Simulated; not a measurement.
**Molecular dynamics of FGe2H5**

The input (input.yaml):

```yaml
crystal:
  periodic: [false, false, false]
  atoms:
    - { symbol: Ge, position_ang: [0.037926, 0.029905, 0.058172] }
    - { symbol: H, position_ang: [-0.336071, -0.332652, 1.52778] }
    - { symbol: H, position_ang: [1.586609, 0.114253, -0.106258] }
    - { symbol: Ge, position_ang: [-1.155642, 1.996541, -0.809897] }
    - { symbol: H, position_ang: [-2.689488, 1.779122, -0.703607] }
    - { symbol: H, position_ang: [-0.765768, 3.252521, 0.022209] }
    - { symbol: H, position_ang: [-0.777072, 2.240314, -2.295725] }
    - { symbol: F, position_ang: [-0.483394, -1.349804, -0.932374] }
basis:
  gaussian: { orbitals: def2-SVP }
hamiltonian:
  xc: blyp
  dispersion: d4
md:
  timestep: 0.5
  n_steps: 166
  ensemble: nve
  temperature: 2000.0
  initial_velocities: maxwell_boltzmann
  seed: 714802
```

Command:

```bash
$ dft run input.yaml --threads 4 --pin off --max-ram 5120MiB --backend cpu --events-out ev --progress --plain --runs-dir out
```

It starts from a relaxed structure.

Output, in part (step lines, the closing report, with atoms numbered from 0):

```
md step     0: t =     0.00 fs  T =  2000.0 K  F+E_penalty+E_count = -115821.75633320 eV  E_kin = 1.551120 eV  conserved = -115820.20521321 eV  (25 SCF iters)
[... lines left out ...]
Total energy: -115820.96590053 eV, -4256.3419905739 hartree
Atom 0 at     0.075592     0.035485     0.065306 Å, force    -0.725384    -1.383850     1.133259 eV/Å
Atom 1 at    -0.892582    -0.125319     1.381770 Å, force     0.521744     0.145244    -0.536898 eV/Å
Atom 2 at     1.473356    -0.500538     0.718539 Å, force    -0.457632     0.568265    -0.801122 eV/Å
Atom 3 at    -1.163251     1.996721    -0.820960 Å, force     0.309323    -1.204700     2.867446 eV/Å
Atom 4 at    -2.464930     1.226847    -0.504339 Å, force    -0.269710     0.309871     0.040172 eV/Å
Atom 5 at    -0.830023     3.129618     0.171939 Å, force    -0.181569     0.199774    -0.092222 eV/Å
Atom 6 at    -1.096519     2.268673    -2.201570 Å, force     0.305101     0.783389    -2.883885 eV/Å
Atom 7 at    -0.554319    -1.315887    -0.976879 Å, force     0.498127     0.582006     0.273250 eV/Å
Dipole moment:     0.109456     0.620188    -0.009448 e Å
```

The steps, from the saved trajectory:

```tsv
time (fs)	T (K)	potential energy less start (eV)	conserved less start (meV/atom)
0	2000	0.000	0.00
2.5	1601	0.313	0.39
5	1298	0.547	0.38
7.5	1226	0.602	0.29
10	1040	0.747	0.28
12.5	748	0.975	0.41
15	858	0.888	0.32
17.5	1001	0.776	0.10
20	620	1.074	0.47
22.5	648	1.051	0.30
25	724	0.992	0.30
27.5	710	1.003	0.27
30	562	1.118	0.37
32.5	755	0.968	0.28
35	960	0.808	0.14
37.5	729	0.989	0.41
40	800	0.933	0.31
42.5	936	0.828	0.33
45	1122	0.683	0.26
47.5	1179	0.639	0.32
50	1299	0.545	0.23
52.5	1261	0.575	0.26
55	1075	0.720	0.35
57.5	1017	0.765	0.30
60	932	0.831	0.35
62.5	916	0.843	0.27
65	827	0.913	0.36
67.5	921	0.838	0.19
70	850	0.894	0.30
72.5	757	0.967	0.34
75	795	0.937	0.31
77.5	838	0.904	0.34
80	927	0.834	0.25
82.5	947	0.820	0.39
```

The run went to its last step. The conserved energy stayed within 0.5 meV per atom of its start (net change 0.35 meV per atom), so the integration is sound. Over the second half the temperature averaged 0.49 of the 2000 K drawn at the start: a run that starts near a minimum puts about half its kinetic energy into the potential. A run of 0.083 ps of so small a system gives no equilibrium averages.

The same pairs are bonded in the first frame and the last. Pairs count as bonded within 1.25 times the sum of covalent radii (0.12 Å more for H–H).

Last frame:

```xyz
8
Properties=species:S:1:pos:R:3
Ge 0.076 0.035 0.065
H -0.893 -0.125 1.382
H 1.473 -0.500 0.719
Ge -1.163 1.997 -0.821
H -2.465 1.227 -0.504
H -0.830 3.130 0.172
H -1.097 2.269 -2.202
F -0.554 -1.316 -0.977
```

Time of the run: 2.1 min on 4 threads of Arm Neoverse V2 (shared host), peak memory 0.15 GiB.
